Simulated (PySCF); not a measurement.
Ge2H8OSi.
SMILES: `[GeH3][O][SiH2][GeH3]`

A PySCF run (density fitting, gas phase, GFN2-xTB geometry) gave HOMO -6.82 eV, LUMO -1.04 eV, dipole 2.03 D.

Question: Which of these levels was it?
A. B97-2/aug-pcSseg-1
B. WP04/pcseg-1
C. PBE0/def2-SVP
D. B97-D/ANO-RCC-VDZP
E. PBE0/pcSseg-1

Answer: D. It is B97-D/ANO-RCC-VDZP. All candidates on this geometry:

```csv
level and settings,kind,basis functions,SCF cycles,E (Eh),HOMO (eV),LUMO (eV),dipole (D)
"B97-D/ANO-RCC-VDZP, fitting basis def2-universal-jkfit, energy threshold 1e-07 Eh",GGA,126,9,-4498.9805,-6.82,-1.04,2.03
WP04/pcseg-1,global hybrid fitted to proton shifts,126,12,-4550.4312,-9.13,-1.99,2.01
"B97-2/aug-pcSseg-1, fitting basis def2-universal-jkfit, energy threshold 1e-07 Eh",global hybrid,231,8,-4524.1923,-7.80,-0.65,1.81
PBE0/pcSseg-1,global hybrid,163,12,-4522.3726,-8.05,-0.40,1.87
"PBE0/def2-SVP, fitting basis def2-universal-jkfit, energy threshold 1e-08 Eh",global hybrid,136,9,-4522.1527,-7.94,-0.21,1.86
```

The nearest other candidate, by the summed differences of HOMO and LUMO, is B97-2/aug-pcSseg-1: its HOMO differs by -0.98 eV and its LUMO by +0.39 eV. B97-D ran without the empirical dispersion term, which would shift the total energy alone. Cycle counts include a coarse-grid stage where the run had one. WP04 was designed for NMR shieldings or shifts; total energies of different functionals aren't comparable. ANO-RCC sets were contracted for a scalar-relativistic Hamiltonian, but ran non-relativistically here.

The values belong to the conformer `[GeH3:1][O:2][SiH2:3][GeH3:4]`: Ge1–O2–Si3–Ge4 180°.

Wall-clock times with 12 atoms in the input: WP04/pcseg-1 NMR shielding, 23 s; PBE0/def2-SVP indirect spin-spin coupling, 31 s; PBE0/pcSseg-1 NMR shielding, 38 s; B97-2/aug-pcSseg-1 indirect spin-spin coupling, 70 s; B97-D/ANO-RCC-VDZP NMR shielding, 72 s. They ran on one thread of Arm Neoverse N1. This isn't a like-for-like benchmark. The hosts were shared with other jobs.
